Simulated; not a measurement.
Isoelectronic series with 34 electrons, each ion in its NIST ground configuration. All-electron calculation, scalar-relativistic Kohn-Sham, r2SCAN, spin-polarised, spherical densities, finite nucleus; open shells are filled with parallel spins first (spin-orbit coupling, left out, can overturn this in heavy ions); meta-GGA in the generalised Kohn-Sham scheme; Fermi nuclear charge, rms radius of each element as measured or else 0.836 A^(1/3) + 0.57 fm. Program: a radial shooting solver on a logarithmic mesh with Libxc functionals. Total energies (hartree) and mean radii <r> (bohr) (* marks an orbital that is empty in some or all of the ions):

| ion | configuration | E (hartree) | 4d up* | 4p down | 4p up | 4s down |
|---|---|---|---|---|---|---|
| Tc9+ | [Ar] 3d10 4s2 4p4 | -4262.84072 | 1.169 | 1.049 | 1.046 | 0.9876 |
| Pd12+ | [Ar] 3d10 4s2 4p4 | -4999.19128 | 0.9794 | 0.9083 | 0.9062 | 0.8656 |
| In15+ | [Ar] 3d10 4s2 4p4 | -5799.65508 | 0.8467 | 0.8028 | 0.8013 | 0.7713 |
| Te18+ | [Ar] 3d10 4s2 4p4 | -6665.25201 | 0.7476 | 0.7202 | 0.7190 | 0.6958 |
| Cs21+ | [Ar] 3d10 4s2 4p4 | -7597.1427 | 0.6703 | 0.6534 | 0.6525 | 0.6337 |
| Ce24+ | [Ar] 3d10 4s2 4p4 | -8596.6068 | 0.6080 | 0.5981 | 0.5974 | 0.5817 |
| Pm27+ | [Ar] 3d10 4s2 4p4 | -9665.0678 | 0.5566 | 0.5514 | 0.5509 | 0.5373 |
| Gd30+ | [Ar] 3d10 4s2 4p4 | -10804.0713 | 0.5134 | 0.5115 | 0.5110 | 0.4988 |
| Ho33+ | [Ar] 3d10 4s2 4p4 | -12015.4288 | 0.4766 | 0.4769 | 0.4765 | 0.4652 |
| Yb36+ | [Ar] 3d10 4s2 4p4 | -13301.0040 | 0.4447 | 0.4466 | 0.4463 | 0.4355 |
| Ta39+ | [Ar] 3d10 4s2 4p4 | -14662.9930 | 0.4168 | 0.4198 | 0.4195 | 0.4090 |
| Os42+ | [Ar] 3d10 4s2 4p4 | -16103.7162 | 0.3922 | 0.3959 | 0.3956 | 0.3853 |
| Au45+ | [Ar] 3d10 4s2 4p4 | -17625.8600 | 0.3703 | 0.3744 | 0.3742 | 0.3638 |
| Pb48+ | [Ar] 3d10 4s2 4p4 | -19232.2662 | 0.3508 | 0.3551 | 0.3549 | 0.3442 |
| At51+ | [Ar] 3d10 4s2 4p4 | -20926.2977 | 0.3331 | 0.3375 | 0.3373 | 0.3263 |
| Ra54+ | [Ar] 3d10 4s2 4p4 | -22711.1619 | 0.3171 | 0.3214 | 0.3213 | 0.3098 |
| Pa57+ | [Ar] 3d10 4s2 4p4 | -24591.9497 | 0.3026 | 0.3067 | 0.3066 | 0.2945 |
| Pu60+ | [Ar] 3d10 4s2 4p4 | -26571.7637 | 0.2893 | 0.2932 | 0.2931 | 0.2804 |
| Bk63+ | [Ar] 3d10 4s2 4p4 | -28658.2937 | 0.2770 | 0.2807 | 0.2806 | 0.2672 |
| Fm66+ | [Ar] 3d10 4s2 4p4 | -30855.2405 | 0.2657 | 0.2691 | 0.2690 | 0.2548 |
| Lr69+ | [Ar] 3d10 4s2 4p4 | -33170.3352 | 0.2553 | 0.2583 | 0.2582 | 0.2432 |
| Sg72+ | [Ar] 3d10 4s2 4p4 | -35612.0665 | 0.2456 | 0.2482 | 0.2482 | 0.2322 |
| Mt75+ | [Ar] 3d10 4s2 4p4 | -38188.5588 | 0.2366 | 0.2388 | 0.2388 | 0.2217 |

Time and hardware: 23 timed runs behind this needed 0.2 to 0.25 s of wall time each (median 0.21 s), on one thread (processor not recorded).
